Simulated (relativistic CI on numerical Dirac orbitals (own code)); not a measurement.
Lv¹¹⁰⁺: computed level list

These numbers are calculated, not measured: Dirac-Coulomb-Breit CI, orbitals from a KLI potential per configuration, model QED, unscaled Slater integrals (own radial code, finite nucleus).

Configurations in the expansion (outside the closed core 1s2): 2s²2p², 2s2p³, 2p⁴, 2s²2p3s, 2s²2p3p, 2s²2p3d, 2p³3s, 2s2p²3s, 2p³3p, 2s²2p4s, 2p³3d, 2s²2p4p, 2s²3s², 2s2p²3p, 2s²2p4d, 2s²2p4f. Levels of other configurations are missing.

The lowest level is 2s²2p² ³P0, with 67 % of that term; Hund's rules for 2s²2p² give ³P with J = 0, in agreement.

```csv
No.,Configuration,Term,J,E (eV),%,Next component (%),Lifetime (s)
1,2s²2p²,³P,0,0.0,67,33 ¹S,
2,2s²2p²,³P,1,13771.9,100,,8.00e-14
3,2s²2p²,¹D,2,13778.0,66,34 ³P,1.80e-12
4,2s2p³,³P°,2,14278.3,50,23 ⁵S°,4.96e-12
5,2s2p³,¹P°,1,14457.5,33,28 ³D°,5.05e-16
6,2s²2p²,³P,2,27721.2,66,33 ¹D,1.92e-14
7,2s²2p²,¹S,0,27849.9,66,33 ³P,1.88e-14
8,2s2p³,⁵S°,2,28050.0,52,44 ³D°,1.98e-15
9,2s2p³,³D°,3,28079.9,100,,2.09e-15
10,2s2p³,³P°,0,28260.4,100,,6.49e-16
11,2s2p³,¹D°,2,28290.2,74,22 ³D°,3.35e-16
12,2s2p³,³P°,1,28295.3,32,29 ³S°,4.29e-16
13,2s2p³,³P°,1,28297.1,35,26 ³S°,4.41e-16
14,2p⁴,³P,2,28834.4,66,33 ¹D,3.41e-16
15,2p⁴,¹S,0,28964.6,65,33 ³P,3.31e-16
16,2s²2p3s,³P°,0,34062.2,100,,3.65e-16
17,2s²2p3s,³P°,1,34062.6,67,33 ¹P°,3.20e-16
18,2s²2p3p,³D,1,34184.4,74,22 ¹P,2.32e-14
19,2s²2p3p,³P,0,34326.9,64,32 ¹S,7.03e-15
20,2s2p²3s,⁵P,1,34544.8,38,33 ³S,3.62e-16
21,2s2p²3s,³P,0,34656.2,65,32 ¹S,3.86e-16
22,2s2p²3p,³P°,1,34694.3,33,19 ⁵D°,2.00e-16
23,2s2p²3p,³P°,0,34707.4,55,38 ⁵D°,1.76e-14
24,2s²2p3p,³D,2,38309.8,50,33 ¹D,3.51e-15
25,2s²2p3p,³P,1,38314.2,50,30 ³S,3.63e-15
26,2s²2p3d,³F°,2,38415.8,75,20 ¹D°,5.42e-16
27,2s²2p3d,³D°,1,38440.4,50,33 ¹P°,5.93e-17
28,2s2p²3p,³P°,2,38795.2,38,17 ⁵P°,3.59e-15
29,2s2p²3p,³D°,1,38815.0,28,27 ³P°,6.38e-16
30,2s²2p3d,³F°,3,39212.4,45,33 ¹F°,1.01e-16
31,2s²2p3d,³P°,2,39212.5,48,35 ³D°,1.01e-16
32,2s2p³,³P°,2,42151.9,50,22 ⁵S°,6.58e-16
33,2s2p³,¹P°,1,42330.8,34,27 ³D°,2.79e-16
34,2p⁴,³P,1,42730.0,100,,2.20e-16
35,2p⁴,¹D,2,42736.3,67,33 ³P,2.22e-16
36,2s²2p4s,³P°,1,45358.2,67,33 ¹P°,4.89e-16
37,2s²2p4s,³P°,0,45359.4,100,,5.39e-16
38,2s²2p4p,³D,1,45406.8,74,22 ¹P,8.70e-16
39,2s²2p4p,³P,0,45459.2,67,33 ¹S,8.80e-16
40,2s²2p4p,³D,2,47091.1,50,33 ¹D,3.72e-15
41,2s²2p4p,³P,1,47093.3,50,30 ³S,3.87e-15
42,2s²2p4d,³F°,2,47132.2,75,20 ¹D°,7.64e-16
43,2s²2p4d,³D°,1,47143.1,50,33 ¹P°,1.36e-16
44,2s²2p4d,³P°,2,47473.8,48,36 ³D°,2.27e-16
45,2s²2p4d,³F°,3,47474.0,44,33 ¹F°,2.31e-16
```

Energies count from the lowest computed level; ° marks odd parity; lifetimes are radiative, by E1, M1, E2, M2 decay to levels of this space only.

The mean weight of the leading LS term, summed over parents, in these 45 levels is 61 %, and that of the leading jj configuration (from the same eigenvectors) 100 %, so jj coupling describes them better and the LS labels are nominal.

At this charge energies of transitions that change n are usually good to better than 1 %, and those within a shell (Δn = 0) to a few per cent.

LS names give the leading component of a level, which can be under half, so a name can repeat, a term be missing and a line seem to break the LS rules.

Cost: the run behind this took 0.87 s on one thread (processor not recorded).
